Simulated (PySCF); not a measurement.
PySCF job for B(H)2(F)(OH2) (BFH4O), SMILES FB.O (of its parts, which are bonded in the computed structure), neutral, multiplicity 1, HF/pcSseg-2. Geometry optimised at r2SCAN-D4/def2-TZVP.

```python
import numpy as np
from pyscf import gto, scf, dft
from pyscf.prop.nmr import rhf as nmr

mol = gto.M(
    atom='''
    B    -0.67120646    0.31887728   -0.00000000
    H    -1.27548823    0.26222011    1.04161628
    H    -1.27548823    0.26222011   -1.04161628
    F     0.42240409    1.15867954    0.00000000
    O     0.09433517   -1.24948761    0.00000000
    H     0.67534530   -1.27552080    0.77461601
    H     0.67534530   -1.27552080   -0.77461602
    ''',
    basis='pcSseg-2',
    charge=0,
    spin=0,
    max_memory=1600,
    verbose=3,
)
mf = scf.RHF(mol).density_fit(auxbasis='def2-universal-jkfit')
mf.conv_tol = 1e-10
mf.max_cycle = 100
mf.kernel()
n = nmr.NMR(mf)
n.verbose = 2
n.max_cycle_cphf = 60
sigma = n.kernel()
print('atom   isotropic/ppm   span/ppm')
for i, s in enumerate(sigma):
    w = np.linalg.eigvalsh((s + s.T) / 2)
    print(f'{mol.atom_symbol(i):2s}{i + 1:3d} {w.mean():14.3f} {w[2] - w[0]:11.3f}')
```

It prints:

```
converged SCF energy = -201.438842650342
atom   isotropic/ppm   span/ppm
B   1        100.727      16.719
H   2         28.453       4.903
H   3         28.453       4.903
F   4        372.637     238.838
O   5        277.697      21.821
H   6         27.833      18.869
H   7         27.833      18.869
```

The run converged.
